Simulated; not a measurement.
The numbers below are computed, except where a source is named.
Ionisation ladder of mendelevium, from Md XXIII to Md XLIV. Each ion is in the ground configuration listed by NIST, and IE = E(next ion) - E(this ion). Level of theory: scalar-relativistic Kohn-Sham, BLYP, spin-polarised, spherical densities, finite nucleus; open shells are filled with parallel spins first (spin-orbit coupling, left out, can overturn this in heavy ions); Fermi nuclear charge, rms radius 5.89 fm (estimated from 0.836 A^(1/3) + 0.57 fm) (a radial shooting solver on a logarithmic mesh with Libxc functionals).

\begin{tabular}{lrrrrrrrrr}
species & configuration & E (hartree) & IE, Delta-SCF (eV) & -e(HOMO) (eV) & HOMO & <r> HOMO (bohr) & IE, NIST (eV) & kind & error (eV) \\ \hline
Md XXIII & [Xe] 4f14 5d10 6s1 & -35447.1563 & 492.96 & 482.10 & 6s up & 0.985 & 486 & theory & +7.0 \\
Md XXIV & [Xe] 4f14 5d10 & -35429.0403 & 666.38 & 650.50 & 5d & 0.668 & 659 & theory & +7.4 \\
Md XXV & [Xe] 4f14 5d9 & -35404.5513 & 699.35 & 683.35 & 5d down & 0.663 & 690 & theory & +9.3 \\
Md XXVI & [Xe] 4f14 5d8 & -35378.8506 & 732.60 & 716.48 & 5d down & 0.657 & 723 & theory & +9.6 \\
Md XXVII & [Xe] 4f14 5d7 & -35351.9282 & 766.10 & 749.88 & 5d down & 0.652 & 760 & theory & +6.1 \\
Md XXVIII & [Xe] 4f14 5d6 & -35323.7745 & 799.86 & 783.53 & 5d down & 0.647 & 794 & theory & +5.9 \\
Md XXIX & [Xe] 4f14 5d5 & -35294.3803 & 842.97 & 826.13 & 5d up & 0.642 & 828 & theory & +15.0 \\
Md XXX & [Xe] 4f14 5d4 & -35263.4018 & 878.08 & 861.12 & 5d up & 0.637 & 885 & theory & -6.9 \\
Md XXXI & [Xe] 4f14 5d3 & -35231.1330 & 913.44 & 896.38 & 5d up & 0.632 & 920 & theory & -6.6 \\
Md XXXII & [Xe] 4f14 5d2 & -35197.5649 & 948.99 & 931.87 & 5d up & 0.627 & 958 & theory & -9.0 \\
Md XXXIII & [Xe] 4f14 5d1 & -35162.6900 & 984.67 & 967.52 & 5d up & 0.623 & 994 & theory & -9.3 \\
Md XXXIV & [Xe] 4f14 & -35126.5039 & 1196.4 & 1178.3 & 5p & 0.576 & 1160 & theory & +36.4 \\
Md XXXV & [Kr] 4d10 4f14 5s2 5p5 & -35082.5361 & 1234.8 & 1216.7 & 5p down & 0.572 & 1210 & theory & +24.8 \\
Md XXXVI & [Kr] 4d10 4f14 5s2 5p4 & -35037.1580 & 1273.2 & 1255.1 & 5p down & 0.569 & 1250 & theory & +23.2 \\
Md XXXVII & [Kr] 4d10 4f14 5s2 5p3 & -34990.3694 & 1320.8 & 1302.2 & 5p up & 0.566 & 1290 & theory & +30.8 \\
Md XXXVIII & [Kr] 4d10 4f14 5s2 5p2 & -34941.8293 & 1360.4 & 1341.8 & 5p up & 0.562 & 1430 & theory & -69.6 \\
Md XXXIX & [Kr] 4d10 4f14 5s2 5p1 & -34891.8369 & 1399.7 & 1381.3 & 5p up & 0.559 & 1480 & theory & -80.3 \\
Md XL & [Kr] 4d10 4f14 5s2 & -34840.3999 & 1634.9 & 1614.8 & 5s & 0.511 & 1620 & theory & +14.9 \\
Md XLI & [Kr] 4d10 4f14 5s1 & -34780.3191 & 1681.9 & 1661.4 & 5s up & 0.508 & 1660 & theory & +21.9 \\
Md XLII & [Kr] 4d10 4f14 & -34718.5109 & 2002.6 & 1965.9 & 4f & 0.286 & 1840 & theory & +162.6 \\
Md XLIII & [Kr] 4d10 4f13 & -34644.9159 & 2078.3 & 2041.2 & 4f down & 0.283 & 1930 & theory & +148.3 \\
Md XLIV & [Kr] 4d10 4f12 & -34568.5388 & 2155.0 & 2117.4 & 4f down & 0.281 & 2020 & theory & +135.0 \\
\end{tabular}

Reference values: NIST Atomic Spectra Database (exp. = measured, semi-emp. = semi-empirical, theory = theoretical value adopted there). The ionisation energy per charge of the ion left behind rises most, in proportion, at Md XXIV ([Xe] 4f14 5d10), from 21.433 to 27.766 eV. Open shells are spherical and high-spin; term and fine-structure splittings are not resolved. Spin-orbit splitting is averaged out at the scalar-relativistic level.

Time and hardware: 23 timed runs behind this needed 0.22 to 0.3 s of wall time each (median 0.28 s), on one thread (processor not recorded).
